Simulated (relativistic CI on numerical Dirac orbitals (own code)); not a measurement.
## Radial parameters of Cf LXI

Method of calculation: Dirac-Coulomb-Breit CI, KLI orbitals optimised for each configuration, model QED (radiative potential, 1s self-energy scaled to tabulated hydrogen-like ionisation energies), unscaled Slater integrals (own radial code, finite nucleus).

Slater integrals F^k, G^k are unscaled and averaged over j, outside the closed core [Ar] 3d10; ζ comes from projecting the Hamiltonian with its Breit term on Σ l·s of the shell.

- 4s²4p⁶4d²: F^2(4d,4d) = 356550, F^4(4d,4d) = 243050, ζ(4d) = 267010 cm⁻¹; <r>(4d) = 0.2785, <r^2>(4d) = 0.0889 (bohr units).
- 4s²4p⁶4d4f: ζ(4d) = 266760, F^2(4d,4f) = 361330, F^4(4d,4f) = 233730, G^1(4d,4f) = 343400, G^3(4d,4f) = 244890, G^5(4d,4f) = 182450, ζ(4f) = 57612 cm⁻¹; <r>(4d) = 0.2787, <r^2>(4d) = 0.08901, <r>(4f) = 0.2542, <r^2>(4f) = 0.07271 (bohr units).
- 4s²4p⁵4d³: ζ(4p) = 2.2666e+06, F^2(4d,4d) = 356510, F^4(4d,4d) = 243020, F^2(4p,4d) = 355130, G^1(4p,4d) = 434960, G^3(4p,4d) = 279360, ζ(4d) = 266350 cm⁻¹; <r>(4p) = 0.2787, <r^2>(4p) = 0.08842, <r>(4d) = 0.2786, <r^2>(4d) = 0.08891 (bohr units).

Give the Racah parameters of the d shell in 4s²4p⁶4d².

B = F²/49 − 5F⁴/441 = 4521 cm⁻¹ and C = 35F⁴/441 = 19290 cm⁻¹.

Averages of the first 10 configurations, taken without configuration mixing, which lowers the lowest level and can move excited configurations by several eV; other configurations of the list can lie among them:

```csv
Configuration,Parity,States,Average energy above the lowest level (eV)
4s²4p⁶4d²,even,45,106.4
4s²4p⁶4d4f,odd,140,454.3
4s²4p⁵4d³,odd,720,556.1
4s²4p⁵4d²4f,even,3780,900.5
4s4p⁶4d³,even,240,1027.8
4s4p⁶4d²4f,odd,1260,1372.4
4s²4p⁶4f5s,odd,28,1555.6
4s²4p⁶4d5s,even,20,1208.7
4s²4p⁶4d5p,odd,60,1418.9
4s²4p⁶4f²,even,91,806.6
```

Timing: the run behind this took 1.2 s on one thread of Intel Xeon 6975P-C (Granite Rapids). The host was shared, so the time is rough.
